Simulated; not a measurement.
Task: Name a neutral molecule of C, In, S, Si and H with LUMO energy (ωB97M-V/def2-TZVPP) between 0.50 and 0.80 eV and vertical ionisation energy (CCSD(T)/def2-TZVPP) between 8.70 and 9.00 eV (PBE0-D4/def2-TZVP geometry).

Result: `CS[SiH]([SiH3])[CH2][InH2]` (0.58 eV, 8.71 eV). Other molecules can fit too; these were computed, each in one conformer that needn't be the lowest.

Wall time of a run on this molecule: PBE0-D4/def2-TZVP relaxation, 77 s. It ran on one NVIDIA H100 GPU, with 2 threads of AMD EPYC 7R13. Shared host and GPU; development build.
